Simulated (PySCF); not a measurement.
Order these species by their calculated properties.

All species are isolated and taken at one optimised geometry, non-relativistic unless stated. Electronic properties by PySCF.

Dipoles, sizes and rotational constants follow the conformer. The torsions of the flexible species, by atom-mapped SMILES:
- `[CH3:1][S@@:2](=[O:3])[C:4]([SiH3:5])([SiH3:6])[CH2:7][CH:8]=[O:9]`: C1–S2–C4–Si5 -55°, S2–C4–C7–C8 -69°, C4–C7–C8–O9 -17°
- `[CH3:1][O:2][C:3](=[O:4])/[C:5]([SiH3:6])=[CH:7]\[SiH3:8]`: C1–O2–C3–O4 -1°, O2–C3–C5–Si6 -1°
- `[CH3:1][C:2](=[O:3])[Si@@H:4]1[CH2:5][C@H:6]1[O:7][SiH3:8]`: C1–C2–Si4–C5 25°, C5–C6–O7–Si8 164°
- `[CH3:1][Si@@H:2](/[CH:3]=[CH:4]/[S@:5]([CH3:6])=[O:7])[O:8][SiH3:9]`: C1–Si2–C3–C4 116°, C3–C4–S5–C6 108°
- `[CH2:1]=[C:2]([O:3][CH3:4])[Si@@H:5]([O:6][SiH3:7])[S:8][CH3:9]`: C1–C2–O3–C4 -1°, C1–C2–Si5–O6 -55°, C2–Si5–O6–Si7 51°, C2–Si5–S8–C9 -165°

The conformers of `[SiH3]C[SiH2]O[Si@@H]1C=C[SiH2]N1`, `CS[C@@H]1CCO[Si@H]1O[SiH3]`, `C[C@H](C[SiH2]S[SiH3])C(=O)O` and `O=CCO[C@@H]1CC[Si@H](O)C1` aren't listed.

Question: Rank by HOMO–LUMO gap, lowest first (PBE0/pcSseg-1 at GFN2-xTB geometries).
A. `CS[C@@H]1CCO[Si@H]1O[SiH3]`
B. `[SiH3]C[SiH2]O[Si@@H]1C=C[SiH2]N1`
C. `C[S@@](=O)C([SiH3])([SiH3])CC=O`
D. `C#C[C@H]1CC[SiH2]1`

Answer: C (5.26 eV), A (6.28 eV), B (6.68 eV), D (7.10 eV).

Q: By how much do the two ends of that ranking differ?

A: By 1.84 eV, between `C#C[C@H]1CC[SiH2]1` and `C[S@@](=O)C([SiH3])([SiH3])CC=O`.

Question: Rank by HOMO energy, highest first (PBE0/pcSseg-1 at GFN2-xTB geometries).
A. `O=CCO[C@@H]1CC[Si@H](O)C1`
B. `C1[C@@H]([SiH2]C1)C#C`
C. `COC(=O)/C([SiH3])=C\[SiH3]`
D. `CS[C@@H]1CCO[Si@H]1O[SiH3]`
E. `C[C@H](C[SiH2]S[SiH3])C(=O)O`

Answer: D (-6.13 eV), E (-6.91 eV), B (-7.03 eV), A (-7.40 eV), C (-8.13 eV).

Question: Rank by smallest rotational constant, highest first (GFN2-xTB).
A. `C[Si@@H](/C=C/[S@](C)=O)O[SiH3]`
B. `[SiH3]O[C@@H]1C[Si@H]1C(C)=O`
C. `C#C[C@H]1CC[SiH2]1`
D. `COC(=O)/C([SiH3])=C\[SiH3]`

Answer: C (1.669 GHz), D (0.696 GHz), B (0.618 GHz), A (0.399 GHz).

Q: By how much do the two ends of that ranking differ?

A: By 1.270 GHz, between `C#C[C@H]1CC[SiH2]1` and `C[Si@@H](/C=C/[S@](C)=O)O[SiH3]`.

Question: Rank by dipole moment, lowest first (PBE0/pcSseg-1 at GFN2-xTB geometries).
A. `C[Si@@H](/C=C/[S@](C)=O)O[SiH3]`
B. `C#C[C@H]1CC[SiH2]1`
C. `C=C(OC)[Si@@H](O[SiH3])SC`
D. `O([C@H]1[Si@H](C(=O)C)C1)[SiH3]`
E. `C[S@@](=O)C([SiH3])([SiH3])CC=O`

Answer: B (1.20 D), E (1.44 D), C (1.62 D), D (2.43 D), A (3.60 D).

Q: Give the two extremes of that set in atomic units.

A: `C#C[C@H]1CC[SiH2]1`: 0.47 au; `C[Si@@H](/C=C/[S@](C)=O)O[SiH3]`: 1.42 au.

Cost: 10 timed runs behind this (PBE0/pcSseg-1 NMR shielding; inputs of 14 to 22 atoms) took 17 s to 2 min of wall time each (median 96 s), on one thread of Arm Neoverse N1 or Arm Neoverse V1. The hosts were shared with other jobs, which can slow a run.
